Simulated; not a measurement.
The numbers below are computed, except where a source is named.
Dynamic dipole polarisability and lines of the lawrencium ion Lr+, [Rn] 5f14 7s2. Level of theory: scalar-relativistic Kohn-Sham, LDA (Slater exchange, VWN5 correlation), spin-polarised, spherical densities, finite nucleus; Fermi nuclear charge, rms radius of each element as measured or else 0.836 A^(1/3) + 0.57 fm (a radial shooting solver on a logarithmic mesh with Libxc functionals). Time-dependent linear response with the Hartree and adiabatic LDA kernel, continuum included through the Sternheimer equations, no spin-orbit coupling, so fine structure and intercombination lines are absent. Lines are the poles of the dipole polarisability below minus the highest occupied eigenvalue, found on a grid refined at the orbital gaps; the lowest seven at most are given, and weak or close lines can be missed. The first line takes the name of the lowest orbital gap if no other gap lies below it; otherwise a line is named after a gap within 0.6 % of it, if that gap stands alone.

photon energy (eV),alpha (bohr^3)
0,45.86
0.964,46.80
2.120,50.85
3.277,60.33
4.434,84.06
5.590,190.8
6.747,-241.7
7.903,-55.47
9.060,-22.70
10.216,-17.85

Lines (eV, oscillator strength): 6.286 (197.2 nm, 7s-7p), f = 2.03; 9.883 (125.5 nm, 7s-8p), f = 0.0591; 10.785 (115.0 nm, 7s-9p), f = 0.00842. Higher lines, where found, are left out when the end of the mesh affects them. Those listed give 84 % of the static polarisability (sum of f/w^2). Orbital energy gaps for comparison: 7s-7p 5.652 eV; 7s-8p 9.886 eV; 7s-9p 10.789 eV; 5f-6d 11.621 eV. At laser wavelengths: 1550 nm 46.50, 1064 nm 47.25, 780 nm 48.52, 532 nm 52.05, 355 nm 63.16, 266 nm 92.94 bohr^3.

Cost: the calculation behind this took 22 s of wall time on one thread (processor not recorded).
